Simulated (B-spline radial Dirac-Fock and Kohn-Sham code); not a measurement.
## Magnetic form factor of the 6d shell of Lr³⁺

System: lawrencium as Lr³⁺ in the configuration [Rn] 5f12 6d2 (an excited configuration).

Calculated with an atomic code on a B-spline grid, using Dirac-Fock orbitals of the configuration average with a finite nucleus. ⟨j_K⟩ is the integral of the 6d radial density with the spherical Bessel function j_K(4πsr), s = sin θ/λ.

```tsv
s (Å⁻¹)	⟨j0⟩	⟨j2⟩	⟨j4⟩
0	1.0000	0.0000	0.0000
0.07	0.8324	0.0646	0.0018
0.08	0.7865	0.0813	0.0029
0.1	0.6859	0.1163	0.0066
0.12	0.5787	0.1506	0.0124
0.15	0.4194	0.1944	0.0254
0.18	0.2761	0.2230	0.0427
0.21	0.1589	0.2339	0.0624
0.26	0.0290	0.2171	0.0937
0.31	-0.0306	0.1727	0.1150
0.38	-0.0418	0.1001	0.1211
0.46	-0.0166	0.0366	0.1018
0.56	0.0127	-0.0014	0.0634
0.67	0.0229	-0.0081	0.0275
0.82	0.0150	0.0021	0.0025
0.99	0.0026	0.0106	-0.0023
1.19	-0.0027	0.0098	0.0026
1.45	0.0001	0.0031	0.0068
```

Radial moments of the shell: ⟨r²⟩ = 5.054, ⟨r⁴⟩ = 40.38, ⟨r⁶⟩ = 478.9 in powers of bohr.
